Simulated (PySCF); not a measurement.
Species: Hf(C5H4SiH3)Cl3, C₅H₇Cl₃HfSi (singlet state).
Bonds: Hf1–C2, Hf1–C4, Hf1–C5, Hf1–C6, Hf1–C7, Hf1–Cl15, Hf1–Cl16, Hf1–Cl17, C2–Si3, C2–C4, C2–C7, C4–C5, C5–C6, C6–C7. Hydrogens: H8, H9, H10 on Si3; H11 on C4; H12 on C5; H13 on C6; H14 on C7.

Computed by this run: PySCF 2.14.0, PBE0-D3(BJ)/def2-SVP geometry optimisation, gas phase, def2 core potentials past Kr; density fitting, grid level 1; the optimiser is geomeTRIC in internal coordinates, started from a GFN2-xTB structure with every atom displaced at random (about 0.03 Å).

The end geometry, which sets the zero of energy:
```
atom  x, y, z in Å
Hf1    -0.2386    0.5777   -1.5213
C2      0.2267   -0.4656    0.6781
Si3     1.1639   -2.0936    0.7664
C4      0.7858    0.8469    0.7340
C5     -0.2606    1.7923    0.6727
C6     -1.4869    1.0810    0.5912
C7     -1.1896   -0.2992    0.6055
H8      0.3835   -3.1408    0.0480
H9      1.3298   -2.4904    2.1967
H10     2.5057   -1.9199    0.1416
H11     1.8498    1.0793    0.7826
H12    -0.1487    2.8764    0.6613
H13    -2.4784    1.5260    0.5086
H14    -1.9196   -1.1055    0.5387
Cl15    1.9818    0.5750   -2.3086
Cl16   -1.2701    2.4480   -2.5093
Cl17   -1.2629   -1.2882   -2.5259
```

**Question.** These geometries come from the run, each turned onto the end geometry. Order them by energy, lowest first.
A.
```
atom  x, y, z in Å
Hf1    -0.1621    0.4372   -1.4722
C2      0.1888   -0.4269    0.7119
Si3     1.1213   -2.0642    0.6635
C4      0.7523    0.9016    0.7279
C5     -0.2926    1.8562    0.6869
C6     -1.4921    1.1238    0.6314
C7     -1.2068   -0.2678    0.6401
H8      0.3730   -3.1027   -0.1005
H9      1.3399   -2.4837    2.0794
H10     2.4758   -1.8312    0.0852
H11     1.7924    1.1372    0.9318
H12    -0.1697    2.9311    0.8213
H13    -2.4843    1.5507    0.6528
H14    -1.9652   -1.0457    0.6858
Cl15    2.0223    0.4065   -2.4275
Cl16   -1.1645    2.2634   -2.6166
Cl17   -1.1569   -1.3860   -2.6410
```
B.
```
atom  x, y, z in Å
Hf1    -0.1309    0.3934   -1.3983
C2      0.1902   -0.4343    0.6760
Si3     1.0989   -2.0541    0.6006
C4      0.8654    0.9016    0.7216
C5     -0.2950    1.8137    0.6445
C6     -1.5209    1.1355    0.5982
C7     -1.1830   -0.2658    0.6151
H8      0.4135   -3.0262   -0.1116
H9      1.3325   -2.4775    2.0723
H10     2.4609   -1.8246    0.0479
H11     1.7807    1.1142    0.9300
H12    -0.1762    2.9065    0.8209
H13    -2.5793    1.5887    0.6330
H14    -1.9861   -1.0544    0.7074
Cl15    1.8620    0.3668   -2.3518
Cl16   -1.1009    2.1922   -2.6184
Cl17   -1.0603   -1.2764   -2.5272
```
C.
```
atom  x, y, z in Å
Hf1    -0.2267    0.5566   -1.5124
C2      0.2201   -0.4579    0.6988
Si3     1.1591   -2.0850    0.7563
C4      0.7817    0.8549    0.7472
C5     -0.2649    1.7995    0.6699
C6     -1.4899    1.0878    0.5922
C7     -1.1941   -0.2925    0.6192
H8      0.3739   -3.1214    0.0289
H9      1.3445   -2.5273    2.1710
H10     2.4900   -1.8943    0.1132
H11     1.8432    1.0870    0.7808
H12    -0.1567    2.8837    0.6406
H13    -2.4795    1.5338    0.4987
H14    -1.9192   -1.1030    0.5498
Cl15    1.9982    0.5559   -2.2869
Cl16   -1.2570    2.4359   -2.4942
Cl17   -1.2512   -1.3141   -2.5129
```
D.
```
atom  x, y, z in Å
Hf1    -0.2187    0.5427   -1.5101
C2      0.2173   -0.4536    0.7087
Si3     1.1584   -2.0806    0.7484
C4      0.7780    0.8600    0.7507
C5     -0.2683    1.8051    0.6704
C6     -1.4940    1.0933    0.5975
C7     -1.1998   -0.2864    0.6246
H8      0.3693   -3.1049    0.0092
H9      1.3541   -2.5428    2.1552
H10     2.4829   -1.8776    0.0966
H11     1.8410    1.0930    0.7804
H12    -0.1627    2.8894    0.6376
H13    -2.4837    1.5398    0.5036
H14    -1.9232   -1.0983    0.5518
Cl15    2.0075    0.5266   -2.2709
Cl16   -1.2483    2.4244   -2.4886
Cl17   -1.2383   -1.3306   -2.5047
```
E.
```
atom  x, y, z in Å
Hf1    -0.1745    0.4608   -1.4875
C2      0.1994   -0.4251    0.7193
Si3     1.1416   -2.0621    0.6877
C4      0.7642    0.8854    0.7309
C5     -0.2909    1.8225    0.6875
C6     -1.5183    1.1243    0.6216
C7     -1.2141   -0.2550    0.6396
H8      0.3683   -3.0818   -0.0871
H9      1.3601   -2.5018    2.0954
H10     2.4820   -1.8283    0.0794
H11     1.8267    1.1173    0.8824
H12    -0.1686    2.8980    0.7813
H13    -2.5160    1.5596    0.6053
H14    -1.9635   -1.0427    0.6478
Cl15    2.0266    0.4147   -2.3760
Cl16   -1.1743    2.2871   -2.5664
Cl17   -1.1773   -1.3735   -2.6008
```

**Answer.** C (0.003 eV), D (0.007 eV), E (0.161 eV), A (0.331 eV), B (1.970 eV).

In the order of the answer:

| step | E above end (eV) | largest force (eV/Å) | rms force component (eV/Å) | rms distance from end (Å) | rms bond change (Å) | bond most changed (Å) |
| --- | --- | --- | --- | --- | --- | --- |
| 6 | 0.003 | 0.14 | 0.038 | 0.025 | 0.002 | Hf1–C6 +0.006 |
| 5 | 0.007 | 0.25 | 0.047 | 0.040 | 0.005 | Hf1–C6 +0.019 |
| 2 | 0.161 | 0.89 | 0.221 | 0.118 | 0.030 | Hf1–C6 +0.082 |
| 1 | 0.331 | 1.93 | 0.424 | 0.144 | 0.039 | Hf1–C2 -0.104 |
| 0 | 1.970 | 10.95 | 2.218 | 0.174 | 0.089 | Hf1–C2 -0.222 |

What follows is the cost of the whole optimisation. Hardware: one thread of an Arm Neoverse V2, no GPU, shared host with 32 logical CPUs at a one-minute load of 30. Cost: 6.5 min, 1.2 GiB resident at most.
